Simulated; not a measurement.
`C[O][Al]([OH])[CH2]Cl` + HCl → `C[O][Al]([OH])[Cl]` + `CCl`  (ligand exchange at the Al–C bond)

Computed with an electronic-structure code on PBE0-D4/def2-TZVP structures; ΔE is electronic, products minus reactants. CBS: MP2 limit from def2 TZ/QZ plus the TZ coupled-cluster correction, frozen cores. This one scheme is used for every species. Functionals use def2-TZVPP. B3LYP here is the variant with VWN-RPA as its local correlation; programs differ in this. One conformer a species, not always the lowest.

```tsv
species	B3LYP energy (Eh)
`C[O][Al]([OH])[CH2]Cl`	-933.17443
HCl	-460.83627
`C[O][Al]([OH])[Cl]`	-893.91586
`CCl`	-500.15863
```

(1) Work out ΔE.

Largest T1 diagnostic among the species: 0.012.

## Answers

(1) ΔE = (-893.91586) + (-500.15863) − (-933.17443) − (-460.83627) = -0.06379 Eh = -40.0 kcal/mol. CCSD(T)/CBS gives -39.2 kcal/mol.

From PBE to PBE0 (25 % exact exchange), in def2-TZVPP and without D4, ΔE moves by −1.6 kcal/mol. In def2-TZVPP, CCSD(T) changes the Hartree–Fock value by +6.0 kcal/mol (the triples alone add +0.8 kcal/mol) and MP2 changes it by +4.7 kcal/mol.

Wall-clock times of runs on species here: PBE0-D4/def2-TZVP vibrational analysis (3 runs), 1.5 to 86 s each. They ran on 2 to 4 threads of Intel Xeon at 2.6 GHz (where recorded). Some shared hosts; development build.
